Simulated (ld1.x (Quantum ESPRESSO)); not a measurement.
Transferability test, RRKJ potential for Am (Z = 95)

- Element: americium (Am)
- Generator: ld1.x (Quantum ESPRESSO) 7.5
- Type: norm-conserving RRKJ (Kleinman–Bylander form)
- Functional: PBE
- Relativity: scalar-relativistic
- Frozen core: [Xe] 4f14 5d10 5f6
- Valence charge: 11
- Reference configuration: 6s2 6p6 6d1 7s1.75 7p0 (charge +0.25)
- Partial waves: 6p (bound): rc 2.50 bohr; 6d (bound): rc 3.00 bohr; 6s (bound): rc 1.35 bohr
- Local potential: the s channel
- Core correction: Bessel-smoothed model core inside 1.30 bohr

Occupied shells without a wave of their own: 7s. They enter only through the test configuration that unscreens the potential, and ld1.x also counts them in the model core charge.

Energies are relative to the spin-unpolarised reference configuration 6s2 6p6 6d1 7s1.75 7p0; without spin polarisation the order of configurations can differ from experiment.

ld1.x takes every shell without a wave as core, so the model core holds the 7s electrons as well and exchange and correlation see them twice. This cancels in the reference configuration, but the file is broken for other ones, and its errors say nothing about a proper core correction.

```json
{"valence configuration": "6s2 6p6 6d1 7s2 7p0", "charge": "0", "ΔE all-electron (eV)": "-1.267", "error AE − PS (meV)": "+13"}
{"valence configuration": "6s2 6p6 6d1 7s1 7p0", "charge": "+1", "ΔE all-electron (eV)": "5.765", "error AE − PS (meV)": "-136"}
{"valence configuration": "6s2 6p6 6d1 7s0 7p0", "charge": "+2", "ΔE all-electron (eV)": "18.408", "error AE − PS (meV)": "-585"}
{"valence configuration": "6s1 6p6 6d1 7s2 7p0", "charge": "+1", "ΔE all-electron (eV)": "57.976", "error AE − PS (meV)": "-484"}
{"valence configuration": "6s2 6p6 6d1.5 7s1.5 7p0", "charge": "0", "ΔE all-electron (eV)": "-0.077", "error AE − PS (meV)": "-24"}
{"valence configuration": "6s2 6p6 6d0 7s2 7p0", "charge": "+1", "ΔE all-electron (eV)": "4.007", "error AE − PS (meV)": "-30"}
{"valence configuration": "6s2 6p6 6d2 7s1 7p0", "charge": "0", "ΔE all-electron (eV)": "1.143", "error AE − PS (meV)": "-64"}
```

Levels in the configuration 6s2 6p6 6d2 7s1 7p0:

```
level  all-electron (eV)  pseudo (eV)
   6s            -53.222      -53.167
   6p            -24.603      -24.559
   6d             -1.705       -1.688
   7s             -4.174       -4.238
```

The calculation behind this took 2.6 s (wall time) on one thread (processor not recorded).
